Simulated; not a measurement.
Results of a calculation; reference values are marked as such.
Yb II, configuration [Kr] 4d10 4f14 5s1.5 5p6 6s1.5 (fractional occupations, a model configuration).

Code: a radial shooting solver on a logarithmic mesh with Libxc functionals. Model: scalar-relativistic Kohn-Sham, r2SCAN, spin-polarised, spherical densities, finite nucleus; open shells are filled with parallel spins first (spin-orbit coupling, left out, can overturn this in heavy ions); meta-GGA in the generalised Kohn-Sham scheme; Fermi nuclear charge, rms radius 5.3108 fm.

Energy parts (hartree):
part                       energy
total                 -14058.3521
kinetic                15317.2957
electron-nucleus      -34580.2113
Hartree                 5497.4935
exchange-correlation    -292.9299

Orbitals (lengths in bohr, moments of r in powers of bohr; r(90%) holds 90 % of the orbital's charge):
orbital  occ.  eigenvalue (hartree)   <1/r>  r(90%)
1s up       1             -2253.578   80.62  0.0357
1s down     1             -2253.575   80.62  0.0357
2s up       1             -383.0024   18.81   0.129
2s down     1             -383.0012   18.81   0.129
2p up       3             -337.4975   17.26   0.121
2p down     3             -337.4961   17.26   0.121
3s up       1             -86.93416   6.962   0.317
3s down     1             -86.93309   6.962   0.317
3p up       3             -73.14848   6.474   0.323
3p down     3             -73.14723   6.474   0.323
3d up       5             -56.34521   6.122   0.305
3d down     5             -56.34373   6.122   0.305
4s up       1             -17.57818   2.928   0.701
4s down     1             -17.57429   2.928   0.701
4p up       3             -13.03530   2.674   0.754
4p down     3             -13.03122   2.674   0.754
4d up       5              -7.02695   2.362   0.843
4d down     5              -7.02128   2.363   0.842
4f up       7              -0.47786   1.742    1.35
4f down     7              -0.46723   1.747    1.34
5s up       1              -2.45287   1.100    1.74
5s down   0.5              -2.41829   1.097    1.74
5p up       3              -1.40453  0.9151    2.10
5p down     3              -1.37752  0.9109    2.10
6s up       1              -0.38430  0.3620    4.98
6s down   0.5              -0.35695  0.3578    5.09

The highest occupied level is 6s down at -9.713 eV. Summed over all electrons, <r^2> = 54.74 bohr^2, which gives a Langevin (diamagnetic) susceptibility term of -43.4 x 10^-6 cm^3/mol. The electron density at the nucleus is 1.085e+06 e/bohr^3 (large components only). Spin moment in Bohr magnetons: 1. The density falls to 0.001 e/bohr^3 at r = 4.58 bohr. The spin density at the nucleus is 282.8 e/bohr^3 (1s 1.4, 2s 0.6, 3s 0.6, 4s 0.6, 5s 254.2, 6s 25.3).

Timing: the calculation behind this took 0.28 s of wall time on one thread of Arm Neoverse V2. The host was shared with other jobs, which can slow a run.
